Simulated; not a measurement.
Ideal-gas functions of CH3KS, SMILES `C[S][K]` at 800 K and 1 bar, from a frequency run at PBE0-D4/def2-TZVP.

Molar mass 86.2 g/mol, point group Cs (symmetry number 1), electronic degeneracy 1, moments of inertia 24.427, 227.108, 248.372 u Å². Harmonic wavenumbers (cm⁻¹, unscaled): 21, 53, 243, 734, 944, 951, 1333, 1473, 1478, 3025, 3092, 3100.

Use S(trans) = R[1.5 ln M + 2.5 ln T − 1.1517]; rotational temperatures θ = 24.2544 K / I; S(rot) = R[ln(√π/σ · √(T³/θAθBθC)) + 1.5]; for each mode x = 1.438777 ν̃/T, S = R[x/(eˣ − 1) − ln(1 − e⁻ˣ)] and H = RT x/(eˣ − 1); 1 cm⁻¹ = 0.0119627 kJ/mol; R = 8.31446 J/(mol·K).

Problem. By hand: the entropy, in J/(mol·K).

Solution. Translation 185.0. Rotation: θ = 0.9929, 0.1068, 0.0977 K, giving 119.6. Vibration, mode by mode: 35.56, 27.86, 15.26, 6.58, 4.85, 4.80, 2.79, 2.29, 2.27, 0.23, 0.21, 0.21, in all 102.9. Electronic 0.0. Sum 407.5 J/(mol·K).

Problem. By hand: H − E and G − E in kJ/mol, counted from the electronic energy.

Solution. Zero-point energy ½ × 16447 × 0.0119627 = 98.4; thermal vibration 31.1; translation, rotation and pV give 4 RT = 26.6. H − E = 156.1 kJ/mol, and G − E = 156.1 − 800 × 407.5/1000 = -169.9 kJ/mol.

Vibration gives 25 % of the entropy, 63.4 J/(mol·K) of it from the modes under 150 cm⁻¹: soft modes count most, and the harmonic formula is weakest for them.

Wall times of runs on this molecule (6 atoms): PBE0-D4/def2-TZVP relaxation, 29 s; PBE0-D4/def2-TZVP vibrational analysis, 90 s. They ran on 2 threads (processor not recorded). The program was a development build.
